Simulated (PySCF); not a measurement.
## From orbital energies to the Hartree-Fock energy

System: H₂BO₂, charge +1, singlet, at a GFN2-xTB geometry (a state made from the parent by changing its charge). Level: HF/3-21G in PySCF. Sums are taken with unrounded values, so a last digit can differ.

Occupied orbital energies (Eh, each doubly occupied): -20.78308, -20.78247, -7.97796, -1.68044, -1.67844, -1.13621, -1.12616, -0.89828, -0.89828, -0.80488, -0.80459. One-electron energy -356.39855 Eh, nuclear repulsion 62.34688 Eh.

Task: Work out the total energy, and say why twice the sum of orbital energies isn't the electronic energy.

Result: Twice the sum of the occupied levels is -117.14157 Eh. It holds the one-electron energy once and the electron-electron energy twice, since each pair is counted from both sides: 2Σε = E1 + 2 E2. So E2 = (-117.14157 - (-356.39855))/2 = 119.62849 Eh, and E = E1 + E2 + E_nuc = -174.42318 Eh. PySCF's converged energy is -174.42318 Eh.
